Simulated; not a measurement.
Basis sets compared for BeC₄. The state is a singlet with charge 0. Geometry PBE0-D4/def2-TZVP. The program on 4 threads of Arm Neoverse V1 on a shared host; times are rough, and most runs start from earlier orbitals.

```xyz
5

Be   -0.305   -0.293   -0.822
C     0.185    1.394   -0.797
C     0.109   -0.431    0.865
C    -0.321   -1.524    0.431
C     0.332    0.854    0.324
```

The structure comes from a short search, and lower isomers may exist.

Binding counts from free atoms (Be singlet, C triplet) in the same basis, without a counterpoise term.

```
                          level  functions  energy (Eh)  HOMO (eV)  LUMO (eV)  binding per atom (eV)  wall time
                PBE-D4/def2-SVP         65    -166.5682      -6.97      -4.37                   5.18      0.4 s
               PBE-D4/def2-TZVP        143    -166.7570      -6.93      -4.37                   5.14      0.8 s
            r2SCAN-D4/def2-TZVP        143    -166.8749      -7.09      -4.19                   4.87      1.7 s
               PBE0-D4/def2-SVP         65    -166.5653      -8.05      -3.66                   4.92     0.45 s
PBE0-D4/def2-TZVP (with forces)        143    -166.7555      -7.97      -3.63                   4.89      1.1 s
```

(1) Estimate the rows for PBE-D4/def2-TZVPD, r2SCAN-D4/def2-TZVPD, PBE0-D4/def2-TZVPD.

Answers

(1) 
```
               level  functions  energy (Eh)  HOMO (eV)  LUMO (eV)  binding per atom (eV)  wall time
   PBE-D4/def2-TZVPD        170    -166.7585      -6.95      -4.39                   5.15      1.1 s
r2SCAN-D4/def2-TZVPD        170    -166.8759      -7.10      -4.20                   4.88      2.1 s
  PBE0-D4/def2-TZVPD        170    -166.7567      -7.99      -3.64                   4.90      1.3 s
```
